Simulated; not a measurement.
`C=C(F)BS` + H₂S → `C=C(F)S` + `BS` at 700 K and 1 bar (substitution at a C–B bond).

Gas-phase electronic energies from the program, PBE0-D4/def2-TZVP geometries. CCSD(T)/CBS is the MP2 limit (def2-TZVPP, def2-QZVPP) plus CCSD(T) − MP2 in def2-TZVPP, frozen cores. This one scheme is used for every species. Each species was taken in one conformer, which may not be the lowest.

| species | CCSD(T)/CBS energy (Eh) | H − E (kJ/mol) | S (J/(mol·K)) |
| --- | --- | --- | --- |
| `C=C(F)BS` | -600.87298 | 219.2 | 422.7 |
| H₂S | -398.97279 | 64.8 | 236.9 |
| `C=C(F)S` | -575.43615 | 167.9 | 372.3 |
| `BS` | -424.38198 | 115.9 | 297.3 |

H − E and S are ideal-gas, rigid-rotor, harmonic terms from PBE0-D4/def2-TZVP, for one conformer and one mirror image of each species. 1 Eh = 2625.50 kJ/mol, R = 8.31446 J/(mol·K).

**Question.** By hand: ΔE, ΔH, ΔS and ΔG.

**Answer.** ΔE = (-575.43615) + (-424.38198) − (-600.87298) − (-398.97279) = 0.02764 Eh = 72.6 kJ/mol. Δ(H − E) = 167.9 + 115.9 − 219.2 − 64.8 = -0.2, so ΔH = 72.4 kJ/mol. ΔS = 372.3 + 297.3 − 422.7 − 236.9 = 10.0 J/(mol·K). ΔG = 72.4 − 700 × (10.0)/1000 = 65.4 kJ/mol.

**Question.** By hand: the equilibrium constant, and the temperature at which ΔG would vanish if ΔH and ΔS stayed fixed.

**Answer.** log₁₀ K = −ΔG/(RT ln 10) = -4.9. ΔG = 0 at ΔH/ΔS = 7240 K, far beyond where these terms or the molecules hold.

The number of gas molecules stays the same, so ΔS is small and ΔH decides. A doubt of 5 kJ/mol in ΔE shifts log₁₀ K by 0.4 here. Other conformers and mirror images would add mixing entropy, several J/(mol·K) or more a flexible species. These are equilibria of isolated gas molecules and say nothing of rates. Largest T1 diagnostic: 0.015 (customary marks: 0.02 for closed shells, 0.045 for open ones).

Wall times of runs on species here (3 to 9 atoms): PBE0-D4/def2-TZVPP single point (4 runs), 0.25 to 4.3 s each; CCSD(T)/def2-QZVPP single point (2 runs), 8 to 12 s each; PBE0-D4/def2-TZVP relaxation (4 runs), 0.6 to 39 s each; CCSD(T)/def2-TZVPP single point (4 runs), 0.3 s to 2.7 min each; MP2/def2-QZVPP single point (2 runs), 11 to 33 s each; PBE0-D4/def2-TZVP vibrational analysis (4 runs), 2.9 s to 2.9 min each. They ran on 2 threads of various AMD EPYC and Arm Neoverse processors (where recorded). Some hosts were shared, and the program was a development build.
